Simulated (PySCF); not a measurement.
## Correlation energy of Po⁺ (polonium, charge +1)

[Xe] 4f14 5d10 6s2 6p3, high-spin 4S determinant. All numbers are calculated (PySCF 2.14, scalar relativity through the core potential, in cc-pVTZ-PP with ECP60MDF). Frozen: 5s2 5p6 5d10; 5 electrons correlated.

MP2 pair energies summed by pair of shells (mhartree):

```tsv
pair	energy	share (%)
6s-6p	-33.15	65.3
6p-6p	-11.35	22.4
6s-6s	-6.23	12.3
```

Total MP2 correlation energy: -50.73 mhartree.

Same-spin part -14.27 and opposite-spin part -36.46 mhartree; SCS-MP2 scales them by 1/3 and 6/5 to -48.51 mhartree.

```
  level  correlation energy (mhartree)
   CCSD                         -60.76
    (T)                          -1.45
CCSD(T)                         -62.21
```

Diagnostics: T1 = 0.0032, D1 = 0.0073, largest double amplitude 0.043.

Spin-orbit coupling is strong in this species (close to jj coupling), so the high-spin LS determinant is a model state, not a physical level.

Cost of the coupled-cluster step: 0.33 s of wall time on 1 thread of Neoverse-V1 (shared host), for 5 correlated electrons.

Iterations:

```
CC2 = 0
CCSD nocc = (np.int64(4), np.int64(1)), nmo = (30, 30)
frozen orbitals [[0, 1, 2, 3, 4, 5, 6, 7, 8], [0, 1, 2, 3, 4, 5, 6, 7, 8]]
max_cycle = 100
direct = 0
conv_tol = 1e-08
conv_tol_normt = 1e-06
diis_space = 8
diis_start_cycle = 0
Init t2, MP2 energy = -0.050729684501472
Init E_corr(UCCSD) = -0.0507296845015455
cycle = 1  E_corr(UCCSD) = -0.0587915643985057  dE = -0.0080618799  norm(t1,t2) = 0.0294994
cycle = 2  E_corr(UCCSD) = -0.0602836911910974  dE = -0.00149212679  norm(t1,t2) = 0.00740006
cycle = 3  E_corr(UCCSD) = -0.0607662096692905  dE = -0.000482518478  norm(t1,t2) = 0.00229935
cycle = 4  E_corr(UCCSD) = -0.0607567814355341  dE = 9.42823376e-06  norm(t1,t2) = 0.000263935
cycle = 5  E_corr(UCCSD) = -0.0607570247690825  dE = -2.43333548e-07  norm(t1,t2) = 3.04606e-05
cycle = 6  E_corr(UCCSD) = -0.0607569711261088  dE = 5.36429737e-08  norm(t1,t2) = 2.84865e-06
cycle = 7  E_corr(UCCSD) = -0.0607569954869593  dE = -2.43608505e-08  norm(t1,t2) = 3.36268e-07
cycle = 8  E_corr(UCCSD) = -0.0607569921143422  dE = 3.37261705e-09  norm(t1,t2) = 6.25811e-08
UCCSD converged
E(UCCSD) = -236.5182525575671  E_corr = -0.06075699211434223
UCCSD(T) correction = -0.00145023439243772
```

Spin-orbit coupling is strong in this species, so the high-spin LS determinant is a model state.
